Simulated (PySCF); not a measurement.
Several structures and their simulated spectra, in scrambled order.

A. `O=C1C=C[C@@H](C2CCC2)C1`
B. SMILES N#CC#CC1=CCC=CC1
C. SMILES c1nnc(C#C)c(C)c1[SiH3]

Spectrum 1. $^{13}$C{$^{1}$H} NMR (computed): δ 152.8 (CH), 130.6 (CH), 129.0 (CH), 120.2 (C), 111.7 (C), 86.6 (C), 73.6 (C), 32.7 (CH2), 32.1 (CH2).

Spectrum 2. $^{13}$C{$^{1}$H} NMR (computed): δ 211.0 (C), 175.2 (CH), 141.1 (CH), 54.5 (CH), 41.9 (CH), 41.1 (CH2), 28.2 (CH2), 27.0 (CH2), 17.0 (CH2).

Spectrum 3. $^{13}$C{$^{1}$H} NMR (computed): δ 156.4 (CH), 151.8 (C), 150.4 (C), 131.6 (C), 94.8 (CH), 85.3 (C), 20.7 (CH3).

Theoretical values (PySCF 2.14.0 with density-fitted response routines): coordinates at the GFN2-xTB level, shielding tensors at PBE0/pcSseg-1 (GIAO). Non-relativistic Hamiltonian, fast rotation and ring inversion assumed for equivalent nuclei, single conformer, no solvent.

δ = σ(ref) − σ, references computed at the same level: TMS for $^{13}$C (σref 186.93). Shifts are as computed. Against solution values, carbons near 30 ppm lie about +3 ppm off and those near 130 ppm about +5 ppm. Of 1211 compounds with measured shifts, 218 miss one by over three times the rms of a fit or turn the order of signals round; such compounds aren't used in these exercises.

Question: Match each spectrum to its structure.

Answer: 1–B, 2–A, 3–C.

- Spectrum 1 (B): 9 $^{13}$C signals; δC 152.8 is an alkene CH; δC 130.6 is an alkene CH.
- Spectrum 2 (A): 9 $^{13}$C signals; δC 211.0 is a ketone carbonyl carbon; δC 175.2 is a β carbon of a C=C–C=O unit.
- Spectrum 3 (C): 7 $^{13}$C signals; δC 156.4 is an aromatic CH next to a ring nitrogen; δC 94.8 is a terminal alkyne carbon.

Timing: 3 timed runs behind this (PBE0/pcSseg-1 NMR shielding; inputs of 17 to 22 atoms) took 29 to 95 s of wall time each, on one thread of Arm Neoverse N1 (where recorded). Some hosts were shared, so the times are rough.
